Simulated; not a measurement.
The numbers below are computed, except where a source is named.
Exchange energies: the exact (Fock) value of the Kohn-Sham orbitals and density-functional approximations, as 100 (|E| - |E exact|)/|E exact|, negative where the magnitude is too small. Species: Br20+ [Ne] 3s2 3p3; Ru16+ [Ar] 3d10; Po4+ [Hg]. Level of theory: non-relativistic Kohn-Sham, exchange-only PBE, spin-polarised, spherical densities, point nucleus (a radial shooting solver on a logarithmic mesh with Libxc functionals). Every spin shell is full or empty, so the densities are truly spherical. Functionals are evaluated on that one density, not self-consistently.

functional          Br20+     Ru16+      Po4+
exact (hartree)  -64.8037  -117.870  -372.001
LDA                 -7.17     -5.64     -3.75
RPBE                -0.03     -0.35     -0.24
AM05                -6.31     -5.12     -3.55
SOGGA               -3.20     -2.70     -1.79
G96                 +0.25     +0.19     +0.45
EV93                +0.82     -0.15     -0.53
APBE                +0.53     +0.15     +0.22
revTPSS             -0.64     -1.01     -0.92
r2SCAN              -0.07     -0.16     -0.20
MS2                 -0.09     -0.68     -0.69

Run times: 3 timed runs behind this needed 0.16 to 0.4 s of wall time each, on one thread (processor not recorded).
